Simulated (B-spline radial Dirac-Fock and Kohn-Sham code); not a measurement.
# Electron momentum distribution of No⁹⁸⁺: Compton profiles

System: No⁹⁸⁺, [He] 2s2.

Level of theory: the impulse approximation on relativistic Hartree-Fock (Dirac-Fock) wave functions, averaged over the configuration; an atomic code on a B-spline grid. pz is in atomic units of momentum; subshell profiles are per electron, for a selection of subshells; open shells are spread over both j values by their weights.

```tsv
pz	J total	J 1s1/2	J 2s1/2
7	0.05167	0.00615	0.0197
10	0.04777	0.00608	0.0178
15	0.03980	0.00594	0.0140
20	0.03157	0.00574	0.0100
30	0.01881	0.00523	0.00418
40	0.01224	0.00462	0.00150
60	0.007843	0.00337	0.000548
100	0.004022	0.00159	0.000418
```

Question: What is the peak value J(0), and which subshell contributes most to it?

Answer: J(0) = 0.05584. The 2s1/2 subshell gives the largest part, 78 %.

Mean momentum ⟨p⟩ by subshell (a.u.): 1s1/2 139, 2s1/2 51.1.

Values without a named source are computed, but for edge energies of neutral atoms, which are taken from tables.
